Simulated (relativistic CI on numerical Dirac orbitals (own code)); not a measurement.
# Electric-dipole transitions in Mc⁹¹⁺

Calculated at this level of theory: Dirac-Coulomb-Breit CI, separate exchange-only KLI orbitals for each configuration, a model potential for QED, unscaled Slater integrals (own radial code, finite nucleus).

Configurations in the expansion (outside the closed core [Ne]): 3s2 3p6 3d6, 3s2 3p5 3d7, 3s2 3p4 3d8, 3s 3p6 3d7, 3p6 3d8, 3s2 3p6 3d5 4s, 3s 3p5 3d8, 3s2 3p6 3d5 4p, 3s2 3p6 3d5 4d, 3s2 3p4 3d7 4s, 3s2 3p5 3d6 4s, 3s2 3p6 3d5 4f, 3s2 3p6 3d4 4s2, 3s2 3p4 3d7 4p, 3s2 3p5 3d6 4p, 3s2 3p6 3d4 4s 4p, 3s2 3p4 3d7 4d, 3s2 3p6 3d5 5s, 3s2 3p5 3d5 4s2, 3s2 3p5 3d6 4d, 3s 3p6 3d6 4s, 3s2 3p6 3d5 6s, 3s 3p6 3d5 4s2, 3p6 3d7 4s, 3p6 3d7 4p, 3p6 3d6 4s2. Levels of other configurations are missing.

```tsv
λ vac (nm)	Lower	Upper	A (s⁻¹)	log gf	S velocity/length
0.21979	3s2 3p6 3d6 3F_4 [1]	3s2 3p5 3d6 4s 3D°_3 [300]	1.67e+14	-0.07	0.98
0.22091	3s2 3p6 3d6 3F_4 [1]	3s2 3p5 3d6 4s 3D°_3 [287]	1.01e+14	-0.28	0.98
0.22121	3s2 3p6 3d6 3F_4 [1]	3s2 3p5 3d6 4s 3F°_4 [286]	1.33e+14	-0.06	0.98
0.22261	3s2 3p6 3d6 3F_4 [1]	3s2 3p5 3d6 4s 3F°_4 [275]	1.76e+14	0.07	0.98
0.22296	3s2 3p6 3d6 3P_2 [2]	3s2 3p5 3d6 4s 3D°_3 [279]	2.26e+14	0.07	0.98
0.22299	3s2 3p6 3d6 3F_4 [1]	3s2 3p5 3d6 4s 5F°_5 [268]	1.18e+14	-0.02	0.98
0.22322	3s2 3p6 3d6 5D_4 [4]	3s2 3p5 3d6 4s 5F°_5 [398]	1.66e+14	0.13	0.98
0.22334	3s2 3p6 3d6 3F_4 [1]	3s2 3p5 3d6 4s 3G°_5 [260]	1.76e+14	0.16	0.98
0.23907	3s2 3p6 3d6 3P_2 [2]	3s2 3p6 3d5 4p 3D°_3 [217]	9.66e+13	-0.24	0.99
0.23914	3s2 3p6 3d6 3F_4 [1]	3s2 3p6 3d5 4p 3F°_4 [212]	8.25e+13	-0.20	0.99
0.23922	3s2 3p6 3d6 3F_4 [1]	3s2 3p6 3d5 4p 3G°_5 [211]	5.30e+13	-0.30	0.98
0.23950	3s2 3p6 3d6 3H_6 [6]	3s2 3p6 3d5 4p 3H°_6 [324]	1.16e+14	0.11	0.99
0.23980	3s2 3p6 3d6 3F_4 [1]	3s2 3p6 3d5 4p 3G°_5 [207]	6.18e+13	-0.23	0.99
0.31306	3s2 3p6 3d6 1I_6 [21]	3s2 3p5 3d7 3G°_5 [197]	2.24e+14	0.56	0.93
0.31310	3s2 3p6 3d6 3H_5 [19]	3s2 3p5 3d7 3F°_4 [196]	1.54e+14	0.31	0.93
0.31403	3s2 3p6 3d6 1G_4 [23]	3s2 3p5 3d7 3D°_3 [198]	1.77e+14	0.26	0.94
0.31448	3s2 3p5 3d7 3H°_6 [60]	3s2 3p4 3d8 3G_5 [310]	2.71e+14	0.64	0.95
0.31455	3s2 3p6 3d6 1G_4 [43]	3s2 3p5 3d7 1G°_4 [290]	2.53e+14	0.53	0.96
0.31478	3s2 3p5 3d7 3I°_7 [51]	3s2 3p4 3d8 3H_6 [305]	3.18e+14	0.79	0.95
0.31503	3s2 3p6 3d6 3D_3 [10]	3s2 3p5 3d7 3D°_2 [156]	1.57e+14	0.07	0.94
0.31508	3s2 3p6 3d6 3H_6 [6]	3s2 3p5 3d7 3G°_5 [154]	2.19e+14	0.55	0.93
0.31528	3s2 3p6 3d6 3G_5 [7]	3s2 3p5 3d7 3G°_5 [154]	1.01e+14	0.22	0.96
0.31564	3s2 3p6 3d6 5D_4 [4]	3s2 3p5 3d7 3F°_4 [153]	1.11e+14	0.17	0.96
0.31568	3s2 3p6 3d6 1G_4 [12]	3s2 3p5 3d7 3F°_3 [158]	2.10e+14	0.34	0.94
0.31579	3s2 3p6 3d6 5D_3 [5]	3s2 3p5 3d7 3F°_4 [153]	9.33e+13	0.10	0.98
0.31652	3s2 3p6 3d6 3G_5 [7]	3s2 3p5 3d7 3F°_4 [153]	8.81e+13	0.08	0.93
0.31763	3s2 3p6 3d6 1I_6 [21]	3s2 3p5 3d7 3I°_6 [189]	1.28e+14	0.40	0.95
0.32886	3s2 3p5 3d7 5G°_6 [25]	3s 3p6 3d7 5F_5 [161]	2.39e+14	0.63	0.97
0.32889	3s2 3p5 3d7 3F°_4 [33]	3s 3p6 3d7 3D_3 [164]	2.35e+14	0.43	0.99
0.32895	3s2 3p5 3d7 5G°_6 [46]	3s 3p6 3d7 5F_5 [222]	1.97e+14	0.55	0.97
0.32922	3s2 3p5 3d7 5G°_5 [44]	3s 3p6 3d7 5F_4 [221]	2.16e+14	0.50	0.98
0.33047	3s2 3p5 3d7 3G°_5 [27]	3s 3p6 3d7 5F_5 [161]	1.14e+14	0.31	1.02
1.0016	3s2 3p6 3d6 3F_4 [1]	3s2 3p5 3d7 3D°_3 [39]	1.56e+13	0.22	0.83
1.0026	3s2 3p6 3d6 5D_4 [4]	3s2 3p5 3d7 3G°_3 [65]	9.22e+12	-0.01	0.84
1.0035	3s2 3p6 3d6 3H_6 [6]	3s2 3p5 3d7 3G°_5 [69]	1.41e+13	0.37	0.81
1.0041	3s2 3p6 3d6 3G_5 [7]	3s2 3p5 3d7 3F°_4 [70]	1.36e+13	0.27	0.82
1.0181	3s2 3p6 3d6 1I_6 [21]	3s2 3p5 3d7 1H°_5 [96]	1.30e+13	0.35	0.80
1.0198	3s2 3p6 3d6 1G_4 [12]	3s2 3p5 3d7 3F°_3 [77]	1.03e+13	0.05	0.84
1.0202	3s2 3p6 3d6 3H_5 [19]	3s2 3p5 3d7 3G°_4 [94]	1.07e+13	0.18	0.83
1.0212	3s2 3p6 3d6 3F_4 [1]	3s2 3p5 3d7 3F°_4 [36]	1.28e+13	0.26	0.92
1.0376	3s2 3p6 3d6 5D_3 [5]	3s2 3p5 3d7 3D°_3 [57]	7.57e+12	-0.07	0.88
1.0412	3s2 3p6 3d6 3H_6 [6]	3s2 3p5 3d7 3H°_6 [60]	7.81e+12	0.22	0.86
1.0424	3s2 3p6 3d6 5D_4 [4]	3s2 3p5 3d7 3F°_4 [55]	5.07e+12	-0.13	0.89
1.0430	3s2 3p6 3d6 3P_2 [2]	3s2 3p5 3d7 3P°_2 [35]	6.86e+12	-0.25	0.85
1.0509	3s2 3p6 3d6 3G_5 [7]	3s2 3p5 3d7 3H°_5 [56]	4.46e+12	-0.09	0.90
```

Terms are leading LS components. Brackets give the number of a level in order of energy, since labels repeat. The list gives strong lines, with weight on those to low levels, among the lowest 400 of 9914 levels, so that lines to higher ones, which can be the strongest, are missing. Levels whose partners in the same complex of configurations lie outside the list can be far off, and so can their lines. Rates are taken at the computed energies, electric ones in the length gauge. A velocity-to-length ratio far from 1 marks an uncertain rate.

At this charge energies of transitions that change n are usually good to better than 1 %, and those within a shell (Δn = 0) to a few per cent.

LS names give the leading component of a level, which can be under half, so a name can repeat, a term be missing and a line seem to break the LS rules.

Cost: the calculation behind this needed 21 s of wall time on one thread (processor not recorded).
